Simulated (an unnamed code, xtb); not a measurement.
One start relaxed at several levels (xtb for GFN2-xTB, else the unnamed code in def2-TZVP with def2 ECPs; the unnamed code runs restricted): WH3F3, start shape: pentagonal pyramidal, H at the apex.

```xyz
7

W     -0.0574    -0.0034    -0.0711
H      0.5450     1.2735     1.2729
H     -0.2431     1.2391    -1.5618
H     -1.9161     0.5741    -0.1802
F     -1.2816    -1.2869     1.2504
F      1.1636    -1.7305     0.5759
F      1.7899    -0.0660    -1.2862
```
Charge 0, spin multiplicity 1.

The start has about Cs symmetry, which a relaxation tends to keep; saddle points are then followed down their imaginary modes, and whether a run stops on one can hang on numerical noise. Bonds are judged by distance (1.2 times the sum of covalent radii, 1.32 for bridging hydrogen, 1.5 where pieces are held stiffly; atoms across a flat four-ring of two O, N, S or halogen bridges, and doubly bridged s-block atoms, are not joined).

```
level            first stationary point  lowering from it (kcal/mol)                                                                  final structure  point group   F–W bonds (Å)   W–H bonds (Å)  lowest mode (cm⁻¹)  rough cost (core-s, shared machine)
--------  -----------------------------  ---------------------------  -------------------------------------------------------------------------------  -----------  --------------  --------------  ------------------  -----------------------------------
GFN2-xTB                        minimum                          0.0                            same bonds, distorted octahedral, trans F/H, F/H, F/H          C3v           1.853           1.858                 210                                    -
PBE       first-order saddle, 283i cm⁻¹                         17.5  same bonds, six-coordinate with largest angles of 165° and 163°, trans F/F, F/H           Cs  1.837 to 1.930  1.679 to 1.736                  80                                  300
PBE0      first-order saddle, 251i cm⁻¹                         19.5                                                                              [?]           Cs             [?]             [?]                  95                                  400
```

### Question
Estimate the withheld PBE0 entries.

### Answer

- PBE0, final structure: same bonds, six-coordinate with largest angles of 165° and 162°, trans F/F, F/H
- PBE0, F–W bonds (Å): 1.820 to 1.910
- PBE0, W–H bonds (Å): 1.666 to 1.722

Spin–orbit coupling is left out, which matters for heavy atoms.
